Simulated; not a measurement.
Species: Sr VII. Configuration: [Ar] 3d10 4s2 4p2.

Method: scalar-relativistic Kohn-Sham, PBE, spin-unpolarised, spherical densities, point nucleus; computed with a radial shooting solver on a logarithmic mesh with Libxc functionals.

Energy parts (eV):
| part | energy |
|---|---|
| total | -86241.228 |
| kinetic | 88449.706 |
| electron-nucleus | -204957.463 |
| Hartree | 33050.609 |
| exchange-correlation | -2784.080 |

Orbitals (lengths in bohr, moments of r in powers of bohr; <r^-3> diverges for s and p1/2):
orbital  occ.  eigenvalue (eV)      <r>     <r^2>  <r^-3>       <r^4>
1s          2        -16027.00  0.03916  0.002067       -  0.00001103
2s          2        -2245.763   0.1724   0.03506       -    0.002120
2p          6        -2005.462   0.1503   0.02764    1804    0.001526
3s          2        -419.7213   0.4910    0.2766       -      0.1197
3p          6        -342.0481   0.4969    0.2879   280.6      0.1371
3d         10        -213.7882   0.4938    0.2961   35.66      0.1753
4s          2        -116.3432    1.247     1.750       -       4.457
4p          2         -95.5227    1.360     2.089   43.58       6.465

The highest occupied level is 4p at -95.523 eV. Summed over all electrons, <r^2> = 13.16 bohr^2, which gives a Langevin (diamagnetic) susceptibility term of -10.4 x 10^-6 cm^3/mol. For comparison, the ionisation energy in NIST's Atomic Spectra Database is 104 eV (theoretical). In exact Kohn-Sham theory the highest level is minus the ionisation energy, but local and semilocal functionals leave it too shallow, through self-interaction and a potential that decays too fast; potentials with the right tail come closer. The density falls to 0.001 e/bohr^3 at r = 2.70 bohr.

Beside tabulated values, note that spin-unpolarised runs miss the spin-polarisation part of the exchange energy of open shells.

The calculation behind this took 0.1 s on one thread (processor not recorded).
